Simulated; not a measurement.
Program: an electronic-structure code. Geometries: PBE0-D4/def2-TZVP. ΔE: electronic, gas phase. CCSD(T)/CBS is the MP2 limit (def2-TZVPP, def2-QZVPP) plus CCSD(T) − MP2 in def2-TZVPP, frozen cores. For Ge outer-core shells are correlated without core-valence functions, which leaves a few kJ/mol of doubt a bond. Scalar relativity is left out up to krypton. One conformer a species, not always the lowest.

Consider the ligand exchange at the Si–C bond: `NC([SiH3])[SiH2]O` + `[OH][GeH3]` → `O[SiH2][O][GeH3]` + `NC[SiH3]`.

```json
{"species": "`NC([SiH3])[SiH2]O`", "HF/def2-QZVPP energy (Eh)": "-750.44323"}
{"species": "`[OH][GeH3]`", "HF/def2-QZVPP energy (Eh)": "-2152.65251"}
{"species": "`O[SiH2][O][GeH3]`", "HF/def2-QZVPP energy (Eh)": "-2517.78308"}
{"species": "`NC[SiH3]`", "HF/def2-QZVPP energy (Eh)": "-385.37362"}
```

**Question.** Work out ΔE.

**Answer.** ΔE = (-2517.78308) + (-385.37362) − (-750.44323) − (-2152.65251) = -0.06096 Eh = -160.1 kJ/mol. CCSD(T)/CBS gives -129.5 kJ/mol.

Largest T1 diagnostic among the species: 0.012.

The D4 term adds +6.2 kJ/mol with B3LYP and +3.4 kJ/mol with PBE0; it sums over pairs of atoms, weighted by their polarisabilities, and B3LYP, whose exchange is more repulsive, gets the larger term. In def2-TZVPP, CCSD(T) changes the Hartree–Fock value by +27.8 kJ/mol (the triples alone add +4.2 kJ/mol) and MP2 changes it by +27.5 kJ/mol.

B3LYP here is the variant with VWN-RPA as its local correlation; programs differ in this.

Wall times of runs on species here (6 to 14 atoms): PBE0-D4/def2-TZVPP single point (4 runs), 0.4 to 4.9 s each on 2 to 4 threads; CCSD(T)/def2-QZVPP single point, 29 s on 4 threads; PBE0-D4/def2-TZVP relaxation (4 runs), 2.2 to 62 s each on 2 to 4 threads; PBE0-D4/def2-TZVP vibrational analysis (3 runs), 11 to 85 s each on 2 to 4 threads. They ran on various Arm Neoverse and Intel Xeon processors. The hosts were shared, and the program was a development build.
